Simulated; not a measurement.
Reactions of Cl3H3SSi2, SMILES `Cl[SiH2]S[SiH](Cl)Cl`.

Calculated with an electronic-structure code (gas phase, PBE0-D4/def2-TZVP geometries, no zero-point term in ΔE). CCSD(T)/CBS adds triple-zeta CCSD(T) − MP2 to the extrapolated MP2 energy (def2 sets, frozen cores). This one scheme is used for every species. Elements past krypton have def2 core potentials. For Ge, Sn outer-core shells are correlated without core-valence functions, which leaves a few kJ/mol of doubt a bond. Scalar relativity is left out up to krypton. Each species was taken in one conformer, which may not be the lowest.

Q: Order these by ΔE at CCSD(T)/CBS, lowest first. (Best estimate.)
A. `Cl[SiH2]S[SiH](Cl)Cl` + `C#C` → `C#C[SiH](Cl)Cl` + `S[SiH2]Cl`
B. `Cl[SiH2]S[SiH](Cl)Cl` + `C=C[SiH2][GeH3]` → `Cl[SiH2][GeH3]` + `C=C[SiH2]S[SiH](Cl)Cl`
C. `Cl[SiH2]S[SiH](Cl)Cl` + `[OH][SnH3]` → `[OH][SnH2][SiH2]Cl` + `S[SiH](Cl)Cl`
D. `Cl[SiH2]S[SiH](Cl)Cl` + `OC(F)(F)F` → `FC(F)(F)O[SiH](Cl)Cl` + `S[SiH2]Cl`

A: D (-26.8 kJ/mol), B (-5.4 kJ/mol), A (+28.2 kJ/mol), C (+43.9 kJ/mol).

Largest T1 diagnostic: 0.014, for `[OH][SnH3]`.

Wall-clock times of runs on species here: PBE0-D4/def2-TZVP vibrational analysis (7 runs), 6 s to 4.8 min each. They ran on 2 to 4 threads of Arm Neoverse V1 (where recorded). Some shared hosts; development build.
